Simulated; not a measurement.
Ideal-gas functions of C₂H₅BS (`BC(C)=S`) at 500 K and 1 bar, from a frequency run at PBE0-D4/def2-TZVP.

Molar mass 71.94 g/mol, point group Cs (symmetry number 1), electronic degeneracy 1, moments of inertia 49.589, 94.141, 136.284 u Å². Harmonic wavenumbers (cm⁻¹, unscaled): 134, 283, 290, 322, 647, 735, 790, 874, 948, 994, 1143, 1162, 1351, 1393, 1450, 1468, 2558, 2637, 3035, 3096, 3146.

Use S(trans) = R[1.5 ln M + 2.5 ln T − 1.1517]; rotational temperatures θ = 24.2544 K / I; S(rot) = R[ln(√π/σ · √(T³/θAθBθC)) + 1.5]; for each mode x = 1.438777 ν̃/T, S = R[x/(eˣ − 1) − ln(1 − e⁻ˣ)] and H = RT x/(eˣ − 1); 1 cm⁻¹ = 0.0119627 kJ/mol; R = 8.31446 J/(mol·K).

Task: By hand: the entropy, in J/(mol·K).

Result: Translation 172.9. Rotation: θ = 0.4891, 0.2576, 0.178 K, giving 110.5. Vibration, mode by mode: 16.29, 10.25, 10.06, 9.24, 4.25, 3.48, 3.07, 2.54, 2.15, 1.93, 1.38, 1.32, 0.85, 0.77, 0.67, 0.64, 0.04, 0.04, 0.01, 0.01, 0.01, in all 69.0. Electronic 0.0. Sum 352.4 J/(mol·K).

Task: By hand: H − E and G − E in kJ/mol, counted from the electronic energy.

Result: Zero-point energy ½ × 28456 × 0.0119627 = 170.2; thermal vibration 19.7; translation, rotation and pV give 4 RT = 16.6. H − E = 206.5 kJ/mol, and G − E = 206.5 − 500 × 352.4/1000 = 30.3 kJ/mol.

Vibration gives 20 % of the entropy, 16.3 J/(mol·K) of it from the mode under 150 cm⁻¹: soft modes count most, and the harmonic formula is weakest for them.

Wall times of runs on this molecule (9 atoms): PBE0-D4/def2-TZVP relaxation, 29 s; PBE0-D4/def2-TZVP vibrational analysis, 2.1 min. They ran on 2 threads of Arm Neoverse V1. The hosts were shared with other jobs. The program was a development build.
